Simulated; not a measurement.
Reactions of `CS[SiH2][GeH3]`.

Gas-phase electronic energies from the program, PBE0-D4/def2-TZVP geometries. CCSD(T)/CBS is the MP2 limit (def2-TZVPP, def2-QZVPP) plus CCSD(T) − MP2 in def2-TZVPP, frozen cores. This one scheme is used for every species. DFT in def2-TZVPP. B3LYP here is the variant with VWN-RPA as its local correlation; programs differ in this. For Ga, Ge outer-core shells are correlated without core-valence functions, which leaves a few kJ/mol of doubt a bond. Scalar relativity is left out up to krypton. Each species was taken in one conformer, which may not be the lowest. Close contacts that the SMILES don't draw, and that count in the energies: Ga···O 2.32 Å in `C[CH](O)[GaH2]`; O···Ga 2.40 Å in `C[CH]([GaH2])O[SiH2][GeH3]`.

| reaction | B3LYP-D4 (eV) | ωB97X-V (eV) |
| --- | --- | --- |
| `CS[SiH2][GeH3]` + H₂ → `CS[SiH3]` + GeH₄ | -0.01 | -0.06 |
| `CS[SiH2][GeH3]` + `C[CH](O)[GaH2]` → `C[CH]([GaH2])O[SiH2][GeH3]` + CH₃SH | -0.34 | -0.30 |
| `CS[SiH2][GeH3]` + `[SiH3]Cl` → `Cl[SiH2][SiH2][GeH3]` + CH₃SH | 0.50 | 0.49 |
| `CS[SiH2][GeH3]` + `[NH2][AlH2]` → `CS[SiH2][AlH][NH2]` + GeH₄ | 0.12 | 0.12 |
| `CS[SiH2][GeH3]` + NH₃ → `N[SiH2][GeH3]` + CH₃SH | 0.19 | 0.17 |

Q: Give the CCSD(T)/CBS values in the same order. (Best estimate.)

A: Computed: 0.01, -0.28, 0.52, 0.14, 0.22 eV.

Largest T1 diagnostic: 0.013, for `C[CH](O)[GaH2]`.

Wall-clock times of runs on species here: PBE0-D4/def2-TZVP vibrational analysis (11 runs), 0.15 s to 3 min each. They ran on 2 to 4 threads of various AMD EPYC, Arm Neoverse and Intel Xeon processors (where recorded), plus one NVIDIA H100 GPU for one of the runs. Some shared hosts and GPUs; development build.
